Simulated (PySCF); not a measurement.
NICS in rings of unrelated molecules.

Probes without a nucleus sit at each ring's centroid and 1 Å off its mean plane on both sides; NICS is minus the shielding there, NICSzz its component along the normal. Level: GIAO PBE0/pcSseg-1 (PySCF, non-relativistic, gas phase) on the GFN2-xTB geometries, one conformer each. Atom numbers follow the mapped SMILES.

**Question.** Order these rings by mean NICS(1)zz, lowest (most negative) first (ppm).
A. ring P2–C3–C4–P5–C6–C7 in `[O:1]=[PH:2]1[CH2:3][CH2:4][PH:5][CH2:6][CH2:7]1`
B. ring C3–C4–C5–C6–C8–C9 in `[CH3:1][O:2][c:3]1[cH:4][cH:5][c:6]([SH:7])[cH:8][cH:9]1`
C. ring N2–N3–C4–C5–N6 in `[SiH3:1][n:2]1[n:3][cH:4][cH:5][n:6]1`
D. ring C3–O4–C5–C6–P8 in `[CH3:1][S:2][c:3]1[o:4][cH:5][c:6]([CH3:7])[p:8]1`
E. ring C5–C6–Si7–C8–C9 in `[O:1]=[CH:2][NH:3][SiH2:4][C:5]1=[CH:6][SiH2:7][CH:8]=[CH:9]1`
F. ring Si3–C6–C7–C8–C9 in `[N:1]#[C:2][Si:3]1([O:4][SiH3:5])[CH2:6][CH:7]=[CH:8][CH2:9]1`
G. ring C4–C5–C6–O7–C8 in `[CH3:1][N:2]([CH3:3])[c:4]1[cH:5][cH:6][o:7][c:8]1[S-:9]` (charge -1)

**Answer.** C (-36.0), B (-25.2), D (-21.0), G (-19.3), F (-1.5), E (0.6), A (4.9).

```
                  SMILES                                                      ring  NICS(0)  NICS(1)  NICS(1)zz  HOMA  rms pucker (Å)  ring atoms with four or more neighbours
           [SiH3]n1nccn1       5-membered ring with 3 N; formal bonds all aromatic    -13.8    -14.0      -36.0  0.97            0.00                                        0
           COc1ccc(S)cc1          6-membered carbocycle; formal bonds all aromatic     -9.2    -10.6      -25.2  0.99            0.00                                        0
            CSc1occ(C)p1   5-membered ring with O and P; formal bonds all aromatic    -10.2     -9.5      -21.0  0.35            0.00                                        0
        CN(C)c1ccoc1[S-]         5-membered ring with O; formal bonds all aromatic    -10.9     -8.6      -19.3  0.30            0.00                                        0
 N#C[Si]1(O[SiH3])CC=CC1  5-membered ring with Si; formal bonds 1 double, 4 single     -1.5     -2.7       -1.5     –            0.01                                        3
O=CN[SiH2]C1=C[SiH2]C=C1  5-membered ring with Si; formal bonds 2 double, 3 single      1.8     -1.8        0.6     –            0.00                                        1
           O=[PH]1CCPCC1         6-membered ring with 2 P; formal bonds all single     -2.4     -2.2        4.9     –            0.33                                        5
```

NICS(0) gives another order. The isotropic NICS(1) gives another order. Over the 4 rings with a HOMA value its correlation coefficient with NICS(1)zz is -0.79. HOMA uses Krygowski's 1993 parameters; it is left out where a ring has a four-coordinate atom, a triple bond, no multiple bond or a kind of bond without parameters. NICS(1) and NICS(1)zz are means over the two faces.

Run times: 7 timed runs behind this (PBE0/pcSseg-1 NMR shielding; inputs of 11 to 18 atoms) needed 11 to 81 s of wall time each (median 28 s), on one thread of various Arm Neoverse processors (where recorded). Some hosts were shared with other jobs.
